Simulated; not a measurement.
Results of a calculation; reference values are marked as such.
Pu XLI, configuration [Kr] 4d10 4f8 (the NIST ground configuration).

Code: a radial shooting solver on a logarithmic mesh with Libxc functionals. Model: scalar-relativistic Kohn-Sham, PBE, spin-unpolarised, spherical densities, point nucleus.

Energy parts (eV):
total: -779905.02
kinetic: 931655.99
electron-nucleus: -1899748.42
Hartree: 199833.39
exchange-correlation: -11645.97

Orbitals (lengths in bohr, moments of r in powers of bohr; r(max) is where P^2 peaks; r(90%) holds 90 % of the orbital's charge):
[
 {"orbital": "1s", "occ.": "2", "eigenvalue (eV)": "-123968.8", "<r>": "0.01320", "r(90%)": "0.0245", "r(max)": "0.007795"},
 {"orbital": "2s", "occ.": "2", "eigenvalue (eV)": "-24622.31", "<r>": "0.05540", "r(90%)": "0.0866", "r(max)": "0.04665"},
 {"orbital": "2p", "occ.": "6", "eigenvalue (eV)": "-20551.81", "<r>": "0.05198", "r(90%)": "0.0851", "r(max)": "0.04015"},
 {"orbital": "3s", "occ.": "2", "eigenvalue (eV)": "-7385.836", "<r>": "0.1426", "r(90%)": "0.209", "r(max)": "0.1321"},
 {"orbital": "3p", "occ.": "6", "eigenvalue (eV)": "-6259.851", "<r>": "0.1472", "r(90%)": "0.220", "r(max)": "0.1354"},
 {"orbital": "3d", "occ.": "10", "eigenvalue (eV)": "-5327.410", "<r>": "0.1339", "r(90%)": "0.207", "r(max)": "0.1107"},
 {"orbital": "4s", "occ.": "2", "eigenvalue (eV)": "-2930.040", "<r>": "0.3000", "r(90%)": "0.427", "r(max)": "0.2894"},
 {"orbital": "4p", "occ.": "6", "eigenvalue (eV)": "-2546.197", "<r>": "0.3201", "r(90%)": "0.459", "r(max)": "0.3083"},
 {"orbital": "4d", "occ.": "10", "eigenvalue (eV)": "-2183.378", "<r>": "0.3247", "r(90%)": "0.475", "r(max)": "0.3075"},
 {"orbital": "4f", "occ.": "8", "eigenvalue (eV)": "-1822.614", "<r>": "0.3059", "r(90%)": "0.460", "r(max)": "0.2588"}
]

The highest occupied level is 4f at -1822.6 eV. The density falls to 0.001 e/bohr^3 at r = 0.98 bohr.

The run behind this took 0.16 s of wall time on one thread (processor not recorded).
